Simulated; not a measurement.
The same redistribution along the group Al, Ga, In.

Program: an electronic-structure code. Geometries: PBE0-D4/def2-TZVP. ΔE: electronic, gas phase. CBS: MP2 limit from def2 TZ/QZ plus the TZ coupled-cluster correction, frozen cores. Functionals use def2-TZVPP. def2 core potentials past Kr. For Ga, Ge, In outer-core shells are correlated without core-valence functions, which leaves a few kJ/mol of doubt a bond. Scalar relativity is left out up to krypton. Each species was taken in one conformer, which may not be the lowest.

```csv
reaction,CCSD(T)/def2-SVP (kJ/mol),r2SCAN-D4 (kJ/mol)
`[Cl][AlH][GeH3]` + `C=C[SiH2]N` → `C=[CH][AlH][Cl]` + `N[SiH2][GeH3]`,9,9
`[Cl][GaH][GeH3]` + `C=C[SiH2]N` → `C=[CH][GaH][Cl]` + `N[SiH2][GeH3]`,29,31
`[Cl][InH][GeH3]` + `C=C[SiH2]N` → `C=[CH][InH][Cl]` + `N[SiH2][GeH3]`,60,58
```

**Question.** Give the CCSD(T)/CBS values in the same order. (Estimate.)

**Answer.** The program gave: 10, 28, 55 kJ/mol.

Largest T1 diagnostic: 0.013, for `C=[CH][InH][Cl]`.

Wall times of runs on species here: PBE0-D4/def2-TZVP vibrational analysis (7 runs), 49 s to 5.3 min each. They ran on 2 to 4 threads of AMD EPYC 7R13 or Arm Neoverse V1 (where recorded). Some shared hosts; development build.
